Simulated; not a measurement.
Correlation energies from several functionals, in hartree. Species: Yb+ [Xe] 4f14 6s1; Rf2+ [Rn] 5f14 7s2; Cm89+ [He] 2s2 2p3; C2+ [He] 2s2. All-electron calculation, non-relativistic Kohn-Sham, exchange-only PBE, spin-polarised, spherical densities, point nucleus. Program: a radial shooting solver on a logarithmic mesh with Libxc functionals. Every spin shell is full or empty, so the densities are truly spherical. Functionals are evaluated on that one density, not self-consistently.

functional      Yb+     Rf2+     Cm89+        C2+
PW92        -7.0688  -11.118  -0.97145   -0.27378
VWN5        -7.0986  -11.161  -0.97327   -0.27493
Chachiyo    -6.9878  -11.008  -0.94616   -0.26794
PBE         -4.1020  -6.6907  -0.23103  -0.095496
PBEsol      -4.6053  -7.4465  -0.28822   -0.11769
P86         -4.6191  -7.4916  -0.70192   -0.10742
PW91        -4.4091  -7.1577  -0.32573   -0.10830
AM05        -6.6409  -10.535  -0.87170   -0.24006
revTPSS     -4.1369  -6.7357  -0.24100   -0.10233
SCAN        -4.1669  -6.7660  -0.24378  -0.096135
Tao-Mo      -4.0044  -6.5733  -0.20534  -0.074140

Time and hardware: 4 timed runs behind this took 0.08 to 0.36 s of wall time each, on one thread (processor not recorded).
